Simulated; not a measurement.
**Nudged elastic band run: CH$_{8}$Ge**

The input (input.yaml):

```yaml
crystal:
  periodic: [false, false, false]
  atoms:
    - { symbol: Ge, position_ang: [-0.135325, 0.324441, 0.171181] }
    - { symbol: C, position_ang: [-0.184228, 0.381457, 2.135762] }
    - { symbol: H, position_ang: [-1.225241, 0.380106, 2.49242] }
    - { symbol: H, position_ang: [0.332512, -0.494691, 2.554539] }
    - { symbol: H, position_ang: [0.311561, 1.292405, 2.503481] }
    - { symbol: H, position_ang: [1.324538, 0.327807, -0.332518] }
    - { symbol: H, position_ang: [-0.864851, 1.551453, -0.419757] }
    - { symbol: H, position_ang: [-0.829776, -0.954514, -0.34749] }
    - { symbol: H, position_ang: [0.973998, -2.831528, 0.83984] }
    - { symbol: H, position_ang: [1.536312, -2.881235, 1.35084] }
basis:
  gaussian: { orbitals: def2-SVP }
hamiltonian:
  xc: b3lyp
  dispersion: d4
neb:
  order_check: false
  images: 7
  f_tol: 0.05
  max_iterations: 60
  final_atoms:
    - { symbol: Ge, position_ang: [-0.05594214, -0.43683499, -0.79613301] }
    - { symbol: C, position_ang: [0.30346607, -0.14353861, 2.9865443] }
    - { symbol: H, position_ang: [-0.78430013, -0.0325844, 2.8736939] }
    - { symbol: H, position_ang: [0.56886059, -0.09860127, 4.05180846] }
    - { symbol: H, position_ang: [0.8130993, 0.66811762, 2.44813305] }
    - { symbol: H, position_ang: [1.25781336, 0.33568114, -0.57899407] }
    - { symbol: H, position_ang: [-1.22128682, 0.34365871, -0.16281687] }
    - { symbol: H, position_ang: [-0.30929969, -0.60293275, -2.30635201] }
    - { symbol: H, position_ang: [0.05043323, -1.82491241, -0.13968027] }
    - { symbol: H, position_ang: [0.61665624, -1.11235203, 2.57209451] }
  initial_path:
    images:
      - { positions_ang: [[-0.135325, 0.324441, 0.171181], [-0.184228, 0.381457, 2.135762], [-1.225241, 0.380106, 2.49242], [0.332512, -0.494691, 2.554539], [0.311561, 1.292405, 2.503481], [1.324538, 0.327807, -0.332518], [-0.864851, 1.551453, -0.419757], [-0.829776, -0.954514, -0.34749], [0.973998, -2.831528, 0.83984], [1.536312, -2.881235, 1.35084]] }
      - { positions_ang: [[-0.09574044, 0.23882377, 0.12664188], [-0.13766177, 0.29381063, 2.17742441], [-1.17234894, 0.22863848, 2.53661957], [0.4328309, -0.54741344, 2.58971682], [0.30264643, 1.23117581, 2.54110362], [1.36535054, 0.22240535, -0.37648935], [-0.80993259, 1.48026539, -0.45396395], [-0.81180962, -1.03084534, -0.38664532], [0.88885617, -2.53596325, 0.78402101], [1.27730932, -2.4851964, 1.40986931]] }
      - { positions_ang: [[-0.05615589, 0.15320654, 0.08210277], [-0.09109554, 0.20616425, 2.21908682], [-1.11945688, 0.07717096, 2.58081914], [0.53314981, -0.60013587, 2.62489465], [0.29373187, 1.16994661, 2.57872623], [1.40616309, 0.11700369, -0.42046071], [-0.75501419, 1.40907778, -0.48817091], [-0.79384325, -1.10717667, -0.42580064], [0.80371434, -2.2403985, 0.72820201], [1.01830664, -2.0891578, 1.46889863]] }
      - { positions_ang: [[-0.01657133, 0.06758931, 0.03756365], [-0.04452931, 0.11851788, 2.26074924], [-1.06656481, -0.07429656, 2.62501871], [0.63346871, -0.65285831, 2.66007247], [0.2848173, 1.10871742, 2.61634885], [1.44697563, 0.01160204, -0.46443206], [-0.70009578, 1.33789016, -0.52237786], [-0.77587687, -1.18350801, -0.46495596], [0.71857251, -1.94483375, 0.67238302], [0.75930396, -1.69311919, 1.52792794]] }
      - { positions_ang: [[0.02301322, -0.01802792, -0.00697547], [0.00203691, 0.03087151, 2.30241165], [-1.01367275, -0.22576407, 2.66921828], [0.73378762, -0.70558075, 2.6952503], [0.27590273, 1.04748822, 2.65397147], [1.48778817, -0.09379961, -0.50840341], [-0.64517737, 1.26670255, -0.55658482], [-0.7579105, -1.25983934, -0.50411127], [0.63343068, -1.649269, 0.61656402], [0.50030129, -1.29708059, 1.58695725]] }
      - { positions_ang: [[0.00327438, -0.12272968, -0.20426485], [0.0773942, -0.01273102, 2.47344481], [-0.9563296, -0.17746916, 2.72033718], [0.69255586, -0.55383588, 3.03438984], [0.41020188, 0.95264557, 2.60251186], [1.43029447, 0.01357058, -0.52605108], [-0.78920473, 1.03594159, -0.45814283], [-0.6457578, -1.09561269, -0.95467146], [0.48768131, -1.69317986, 0.42750295], [0.52939002, -1.25089845, 1.83324157]] }
      - { positions_ang: [[-0.01646446, -0.22743145, -0.40155424], [0.15275149, -0.05633355, 2.64447797], [-0.89898644, -0.12917424, 2.77145609], [0.6513241, -0.40209101, 3.37352938], [0.54450102, 0.85780292, 2.55105226], [1.37280077, 0.12094077, -0.54369874], [-0.9332321, 0.80518063, -0.35970084], [-0.53360509, -0.93138605, -1.40523164], [0.34193195, -1.73709071, 0.23844188], [0.55847876, -1.20471631, 2.07952588]] }
      - { positions_ang: [[-0.0362033, -0.33213322, -0.59884362], [0.22810878, -0.09993608, 2.81551113], [-0.84164329, -0.08087932, 2.82257499], [0.61009234, -0.25034614, 3.71266892], [0.67880016, 0.76296027, 2.49959265], [1.31530707, 0.22831095, -0.5613464], [-1.07725946, 0.57441967, -0.26125885], [-0.42145239, -0.7671594, -1.85579182], [0.19618259, -1.78100156, 0.04938081], [0.5875675, -1.15853417, 2.3258102]] }
      - { positions_ang: [[-0.05594214, -0.43683499, -0.79613301], [0.30346607, -0.14353861, 2.9865443], [-0.78430013, -0.0325844, 2.8736939], [0.56886059, -0.09860127, 4.05180846], [0.8130993, 0.66811762, 2.44813305], [1.25781336, 0.33568114, -0.57899407], [-1.22128682, 0.34365871, -0.16281687], [-0.30929969, -0.60293275, -2.30635201], [0.05043323, -1.82491241, -0.13968027], [0.61665624, -1.11235203, 2.57209451]] }
```

Command:

```bash
$ dft run input.yaml --threads 2 --pin off --max-ram 3072MiB --backend cpu --events-out ev --progress --plain --runs-dir out
```

Output, in part (warnings, iteration lines, the closing report on the highest movable image, with atoms numbered from 0):

```
NEB end point (image 0): max|allowed force component| = 2.429e-2 eV/Å (the criterion of neb.relax_end_points is 1.000e-2)
NEB end point (image 8): max|allowed force component| = 1.748e-2 eV/Å (the criterion of neb.relax_end_points is 1.000e-2)
NEB iter   1: max|band force component| = 6.258e0 eV/Å  barrier→ = 5.9755 eV  barrier← = 6.4933 eV  Δτ_max = 0.2000 Å  (207 SCF iters)
NEB iter   2: max|band force component| = 2.920e0 eV/Å  barrier→ = 4.1029 eV  barrier← = 4.6208 eV  Δτ_max = 0.2000 Å  (175 SCF iters)
NEB iter   3: max|band force component| = 2.328e0 eV/Å  barrier→ = 2.4815 eV  barrier← = 2.9994 eV  Δτ_max = 0.2000 Å  (167 SCF iters)
NEB iter   4: max|band force component| = 3.411e0 eV/Å  barrier→ = 3.2027 eV  barrier← = 3.7205 eV  Δτ_max = 0.1023 Å  (162 SCF iters)
NEB iter   5: max|band force component| = 1.148e0 eV/Å  barrier→ = 3.5562 eV  barrier← = 4.0741 eV  Δτ_max = 0.2000 Å  (165 SCF iters)
NEB iter   6: max|band force component| = 2.578e0 eV/Å  barrier→ = 3.4882 eV  barrier← = 4.0060 eV  Δτ_max = 0.0995 Å  (166 SCF iters)
NEB iter   7: max|band force component| = 2.775e0 eV/Å  barrier→ = 3.0990 eV  barrier← = 3.6168 eV  Δτ_max = 0.2000 Å  (159 SCF iters)
NEB iter   8: max|band force component| = 2.817e0 eV/Å  barrier→ = 3.1065 eV  barrier← = 3.6244 eV  Δτ_max = 0.0876 Å  (158 SCF iters)
NEB iter   9: max|band force component| = 1.036e0 eV/Å  barrier→ = 2.6389 eV  barrier← = 3.1567 eV  Δτ_max = 0.1379 Å  (158 SCF iters)
NEB iter  10: max|band force component| = 1.456e0 eV/Å  barrier→ = 2.3263 eV  barrier← = 2.8442 eV  Δτ_max = 0.0709 Å  (161 SCF iters)
NEB iter  11: max|band force component| = 1.021e0 eV/Å  barrier→ = 2.2780 eV  barrier← = 2.7958 eV  Δτ_max = 0.0711 Å  (154 SCF iters)
NEB iter  12: max|band force component| = 2.003e0 eV/Å  barrier→ = 2.3142 eV  barrier← = 2.8320 eV  CI = image 3  Δτ_max = 0.1434 Å  (152 SCF iters)
NEB iter  13: max|band force component| = 2.009e0 eV/Å  barrier→ = 2.2551 eV  barrier← = 2.7730 eV  CI = image 3  Δτ_max = 0.1989 Å  (154 SCF iters)
NEB iter  14: max|band force component| = 2.867e0 eV/Å  barrier→ = 2.7866 eV  barrier← = 3.3045 eV  CI = image 3  Δτ_max = 0.2000 Å  (158 SCF iters)
NEB iter  15: max|band force component| = 2.256e0 eV/Å  barrier→ = 3.5319 eV  barrier← = 4.0498 eV  CI = image 3  Δτ_max = 0.1968 Å  (162 SCF iters)
NEB iter  16: max|band force component| = 1.286e0 eV/Å  barrier→ = 3.4765 eV  barrier← = 3.9944 eV  CI = image 3  Δτ_max = 0.1318 Å  (155 SCF iters)
NEB iter  17: max|band force component| = 3.247e-1 eV/Å  barrier→ = 3.3895 eV  barrier← = 3.9073 eV  CI = image 3  Δτ_max = 0.1336 Å  (147 SCF iters)
NEB iter  18: max|band force component| = 3.318e-1 eV/Å  barrier→ = 3.3948 eV  barrier← = 3.9126 eV  CI = image 3  Δτ_max = 0.0681 Å  (151 SCF iters)
NEB iter  19: max|band force component| = 1.389e-1 eV/Å  barrier→ = 3.3698 eV  barrier← = 3.8876 eV  CI = image 3  Δτ_max = 0.0518 Å  (151 SCF iters)
NEB iter  20: max|band force component| = 9.736e-2 eV/Å  barrier→ = 3.3669 eV  barrier← = 3.8847 eV  CI = image 3  Δτ_max = 0.0540 Å  (153 SCF iters)
NEB iter  21: max|band force component| = 8.587e-2 eV/Å  barrier→ = 3.3659 eV  barrier← = 3.8838 eV  CI = image 3  Δτ_max = 0.0448 Å  (146 SCF iters)
NEB iter  22: max|band force component| = 7.712e-2 eV/Å  barrier→ = 3.3650 eV  barrier← = 3.8829 eV  CI = image 3  Δτ_max = 0.0303 Å  (148 SCF iters)
NEB iter  23: max|band force component| = 6.889e-2 eV/Å  barrier→ = 3.3648 eV  barrier← = 3.8826 eV  CI = image 3  Δτ_max = 0.0276 Å  (141 SCF iters)
NEB iter  24: max|band force component| = 4.633e-2 eV/Å  barrier→ = 3.3646 eV  barrier← = 3.8825 eV  CI = image 3  Δτ_max = 0.0000 Å  (306 SCF iters)
Total energy: -57675.24327419 eV, -2119.5260966425 hartree
Atom 0 at     0.083926    -0.254975    -0.025792 Å, force    -0.007378     0.010215    -0.005163 eV/Å
Atom 1 at     0.015058    -0.046432     2.297272 Å, force    -0.012160    -0.003917    -0.013744 eV/Å
Atom 2 at    -1.074172     0.052701     2.409061 Å, force     0.001628     0.000584     0.008859 eV/Å
Atom 3 at     0.404015    -0.698703     3.102785 Å, force    -0.004693     0.001716     0.012269 eV/Å
Atom 4 at     0.509822     0.933328     2.360316 Å, force     0.002967    -0.001160     0.002648 eV/Å
Atom 5 at     1.438138     0.064176    -0.685341 Å, force     0.003710     0.000479    -0.003727 eV/Å
Atom 6 at    -0.688468     1.125434     0.043834 Å, force     0.005139    -0.004379    -0.003167 eV/Å
Atom 7 at    -0.896765    -1.223972    -0.716669 Å, force     0.000164    -0.000887     0.007837 eV/Å
Atom 8 at     0.919916    -1.807116     0.697048 Å, force    -0.002672     0.004880     0.002388 eV/Å
Atom 9 at     0.528031    -1.048740     1.465784 Å, force     0.013297    -0.007532    -0.008199 eV/Å
Dipole moment:    -0.066490     0.134664     0.092899 e Å
```

The forces met the threshold. Neighbouring images differ by up to 2.7 eV, so the band resolves the path poorly. A vibrational analysis at the climbing image gives one clearly imaginary mode, 1961i cm⁻¹: a first-order saddle point. The orbitals stay closed-shell, which can raise the energy where a bond breaks towards radicals; this wasn't checked here.

Final band (atoms are numbered from 1 in the order of the input):

```
image  path coordinate (Å)  energy (eV)  Ge1–C2 (Å)  H9–H10 (Å)  Ge1–H9 (Å)
    0                 0.00         0.00        1.97        0.76        3.41
    1                 0.98         0.05        1.97        0.76        3.08
    2                 1.96         0.69        2.02        0.76        2.45
    3                 2.95         3.36        2.33        1.15        1.91
    4                 3.86         0.79        2.86        1.57        1.58
    5                 4.77        -0.30        3.37        1.89        1.54
    6                 5.69        -0.50        3.88        2.48        1.54
    7                 6.60        -0.51        3.95        2.79        1.54
    8                 7.52        -0.52        3.81        2.86        1.54
```

Run time: 5.4 min on 2 threads of Arm Neoverse V1, on a shared host, peak memory 0.17 GiB.
